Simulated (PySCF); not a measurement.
This PySCF input asks for the NMR shieldings of SMILES C(#C[CH2][GeH]([F])[F])CBr, C4H5BrF2Ge; the geometry comes from GFN2-xTB.

```python
import basis_set_exchange as bse
import numpy as np
from pyscf import gto, dft
from pyscf.prop import nmr

atoms = """
F     2.171807    1.624088    1.340439
Ge    2.190695    1.063995   -0.308867
F     3.874493    0.660078   -0.518525
C     1.183255   -0.667774   -0.372563
C    -0.222972   -0.525694   -0.108935
C    -1.385912   -0.358752    0.140563
C    -2.796226   -0.264430    0.386130
Br   -3.773147   -1.727692   -0.528097
H     2.000907    2.327091   -1.107283
H     1.652245   -1.298830    0.390282
H     1.339167   -1.124625   -1.352124
H    -3.212417    0.662576   -0.008851
H    -3.026284   -0.369544    1.446359
"""
names = dict.fromkeys(["F", "Ge", "C", "Br", "H"], "pcSseg-1")
basis = {el: gto.basis.parse(bse.get_basis(n, elements=[el], fmt="nwchem")) for el, n in names.items()}
mol = gto.M(atom=atoms, basis=basis, charge=0, verbose=0)
mf = dft.RKS(mol, xc="PBE0")
mf.grids.level = 2
mf.grids.alignment = dft.numint.BLKSIZE   # the property module wants whole blocks of grid points
mf.conv_tol = 1e-9
mf.kernel()

calc = nmr.RKS(mf)   # GIAO
C = mf.mo_coeff
Co = C[:, mf.mo_occ > 0]
resp = mf.gen_response(singlet=True, hermi=2)
def vind(x):   # induced exchange potential for any number of trial vectors
    d = np.einsum("pi,xij,qj->xpq", C, 2 * x.reshape(-1, C.shape[1], Co.shape[1]), Co, optimize=True)
    return np.einsum("xpq,pi,qj->xij", resp(d - d.transpose(0, 2, 1)), C, Co, optimize=True).ravel()
mo1, _ = nmr.rhf.solve_mo1(calc, with_cphf=vind)
sigma = calc.kernel(mo1)
for i, s in enumerate(sigma):   # ppm
    w = np.linalg.eigvalsh((s + s.T) / 2)
    print("%2d %-2s iso %8.1f  s11 %8.1f  s22 %8.1f  s33 %8.1f" % (i, mol.atom_pure_symbol(i), w.mean(), *w))
```

Q: Give the expected output.

A: 
```
 0 F  iso    335.2  s11    250.4  s22    368.5  s33    386.5
 1 Ge iso   1299.8  s11   1213.5  s22   1277.7  s33   1408.0
 2 F  iso    327.4  s11    243.7  s22    361.9  s33    376.6
 3 C  iso    171.1  s11    154.7  s22    171.3  s33    187.2
 4 C  iso     98.9  s11     23.8  s22     28.5  s33    244.2
 5 C  iso    100.8  s11      5.3  s22     20.3  s33    276.9
 6 C  iso    155.4  s11    132.3  s22    154.3  s33    179.6
 7 Br iso   2087.3  s11   1358.8  s22   1848.5  s33   3054.6
 8 H  iso     25.5  s11     19.3  s22     19.7  s33     37.4
 9 H  iso     28.7  s11     23.1  s22     28.6  s33     34.5
10 H  iso     29.1  s11     23.1  s22     29.0  s33     35.0
11 H  iso     27.6  s11     20.3  s22     27.6  s33     34.9
12 H  iso     27.5  s11     20.3  s22     27.5  s33     34.9
```

These numbers come from an equivalent density-fitted implementation of the same equations, which agrees with the script to about 0.01 ppm for H and up to a few tenths of a ppm for heavy atoms, so last digits may differ.

Relativistic effects, spin–orbit coupling among them, are left out; they matter for Br, Ge and for the light atoms bonded to it.

Size and cost of the density-fitted run: 209 basis functions, 52 s wall time on 1 thread of an Arm Neoverse V2, shared host; peak memory 0.92 GiB.
